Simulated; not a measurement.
One group Y is varied and pulled off as a radical: adamantane-like cage (HSi)3(YSi)O6. Isolated molecules, 0 K electronic values unless said otherwise. Each species was relaxed from one start; no search for lower structures was made at this level. Strings in code marks are SMILES.

The dipole moment from two functionals at the same geometries (B3LYP-D3(BJ)/def2-SVP), both: PBE-D3(BJ)/def2-SVP and CAM-B3LYP-D3(BJ)/def2-SVP.

| species | PBE-D3(BJ)/def2-SVP (D) |
|---|---|
| group removed as a radical (adamantane-like cage (HSi)3(Si)O6, radical) | 0.31 |
| Y = methyl (adamantane-like cage (HSi)3(methylSi)O6) | 1.28 |
| Y = ethyl (adamantane-like cage (HSi)3(ethylSi)O6) | 1.33 |
| Y = isopropyl (adamantane-like cage (HSi)3(isopropylSi)O6) | 1.30 |
| Y = tert-butyl (adamantane-like cage (HSi)3(tert-butylSi)O6) | 1.25 |
| Y = vinyl (adamantane-like cage (HSi)3(vinylSi)O6) | 1.32 |
| Y = phenyl | 1.72 |
| Y = trifluoromethyl (adamantane-like cage (HSi)3(trifluoromethylSi)O6) | 1.94 |
| Y = 2,2,2-trifluoroethyl (adamantane-like cage (HSi)3(2,2,2-trifluoroethylSi)O6) | 1.62 |

Problem. What does CAM-B3LYP-D3(BJ)/def2-SVP give for each?

Solution. 
- group removed as a radical (adamantane-like cage (HSi)3(Si)O6, radical): 0.16
- Y = methyl (adamantane-like cage (HSi)3(methylSi)O6): 1.17
- Y = ethyl (adamantane-like cage (HSi)3(ethylSi)O6): 1.21
- Y = isopropyl (adamantane-like cage (HSi)3(isopropylSi)O6): 1.18
- Y = tert-butyl (adamantane-like cage (HSi)3(tert-butylSi)O6): 1.13
- Y = vinyl (adamantane-like cage (HSi)3(vinylSi)O6): 1.27
- Y = phenyl: 1.61
- Y = trifluoromethyl (adamantane-like cage (HSi)3(trifluoromethylSi)O6): 2.34
- Y = 2,2,2-trifluoroethyl (adamantane-like cage (HSi)3(2,2,2-trifluoroethylSi)O6): 1.88
Over these rows, drawn at random from the members with no instability flagged (it was tested for open shells, ions and some series alone), PBE minus CAM-B3LYP-D3(BJ): mean +0.01 D, from -0.41 D to +0.15 D.
